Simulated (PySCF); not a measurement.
pyridine (C5H5N), singlet, geometry from GFN2-xTB. Base run: CAMB3LYP/6-31G** in PySCF.

The PySCF input:
```python
from pyscf import gto, scf, dft

mol = gto.M(
    atom='''
N     0.00742982   -0.00202824    1.39890042
C    -0.00729504    0.00199145   -1.37352275
C     0.00593743    1.13226510    0.72050688
C     0.00169873   -1.13434967    0.71724306
C    -0.00577111   -1.19111707   -0.66858228
C    -0.00131259    1.19305082   -0.66514919
H    -0.01303551    0.00355852   -2.45435009
H     0.01080092    2.03373642    1.31980399
H     0.00318739   -2.03755505    1.31394154
H    -0.01026046   -2.14122739   -1.18042206
H    -0.00224565    2.14464139   -1.17425062
''',
    basis='6-31g**',
    verbose=4,
)

mf = dft.RKS(mol)
mf.xc = 'camb3lyp'
mf.kernel()
mf.analyze()
```

The base run was repeated with changes; each row names its change, and settings that it needs were set with it.

```csv
change,ΔE vs base (mEh),fitting functions,dipole (D)
base,0.000,-,2.17
auxbasis = def2-tzvp-ri,(withheld),(withheld),2.17
auxbasis = def2-universal-jkfit,-0.048,542,2.17
auxbasis = autoaux,0.030,791,2.17
auxbasis = even-tempered beta=2.0,0.006,850,2.17
auxbasis = cc-pvqz-jkfit,-0.028,891,2.17
auxbasis = def2-svp-ri,(withheld),(withheld),2.17
auxbasis = cc-pvtz-ri,-0.468,636,2.17
auxbasis = def2-universal-jfit,0.261,349,2.17
"exchange = seminumerical (SGX) (with mf = sgx.sgx_fit(mf, auxbasis='def2-universal-jfit'); with mf.with_df.dfj = True)",(withheld),349,2.17
```

### Question
Some entries are withheld; supply them.

### Answer

- auxbasis = def2-tzvp-ri, ΔE vs base (mEh): -0.171
- auxbasis = def2-tzvp-ri, fitting functions: 531
- auxbasis = def2-svp-ri, ΔE vs base (mEh): -8.820
- auxbasis = def2-svp-ri, fitting functions: 358
- exchange = seminumerical (SGX) (with mf = sgx.sgx_fit(mf, auxbasis='def2-universal-jfit'); with mf.with_df.dfj = True), ΔE vs base (mEh): -0.259

A fitting set is made for a task (jfit for Coulomb, jkfit for Coulomb and exchange, ri for correlation) and for a family of orbital bases.
